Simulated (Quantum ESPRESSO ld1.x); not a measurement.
ld1.x (Quantum ESPRESSO 7.5) input

```
 &input
    zed=99.0,
    iswitch=1,
    rel=1,
    lsd=1,
    dft='PZ',
    config='[He] 2s1',
    verbosity='high',
    prefix='ld1',
    max_out_wfc=37,
    file_charge='ld1.rho',
 /
```

Output:

```
     Program LD1 v.7.5 starts

     --------------------------- All-electron run ----------------------------

     scalar relativistic calculation

     atomic number is 99.00
     dft =PZ   lsd =1 sic =0 latt =0  beta=0.20 tr2=1.0E-14
     Exchange-correlation= PZ
                           (   1   1   0   0   0   0   0)
     mesh =2151 r(mesh) =  99.97100 a.u. xmin = -8.00 dx = 0.00800
     1 Ry =  13.60569312 eV, c = 137.03599908

     n l     nl                  e(Ry)          e(Ha)          e(eV)
     1 0     1S 1( 1.00)  -11313.290113999   -5656.645057000-153925.1535025
     2 0     2S 1( 1.00)   -2898.428114754   -1449.214057377 -39435.1234684
     1 0     1S 2( 1.00)  -11309.764729261   -5654.882364631-153877.1881996
     2 0     2S 2( 0.00)   -2886.190656700   -1443.095328350 -39268.6243695

     final scf error:  3.3E-16 reached in  17 iterations

     Etot =  -25910.602036 Ry,  -12955.301018 Ha, -352531.699938 eV
     Total magnetization:    1.00 Bohr mag.

     Ekin =   37043.932466 Ry,   18521.966233 Ha,  504008.377198 eV
     Encl =  -63234.189776 Ry,  -31617.094888 Ha, -860344.980975 eV
     Eh   =     443.489561 Ry,     221.744780 Ha,    6033.982867 eV
     Exc  =    -163.834287 Ry,     -81.917143 Ha,   -2229.079028 eV

     normalization and overlap integrals

     s(1S/1S) =  1.000000  <r> =   0.0121  <r2> =    0.0002  r(max) =   0.0070
     s(1S/2S) = -0.067680
     s(2S/2S) =  1.000000  <r> =   0.0493  <r2> =    0.0029  r(max) =   0.0420
     s(1S/1S) =  1.000000  <r> =   0.0121  <r2> =    0.0002  r(max) =   0.0070
     s(1S/2S) = -0.067665
     s(2S/2S) =  1.000000  <r> =   0.0493  <r2> =    0.0029  r(max) =   0.0420

     ------------------------ End of All-electron run ------------------------
```

Run on one thread of a shared host, so times are rough (Intel(R) Xeon(R) Processor @ 2.60GHz): 0.57 s of CPU time, 0.62 s wall, 17 iterations on 2151 mesh points.
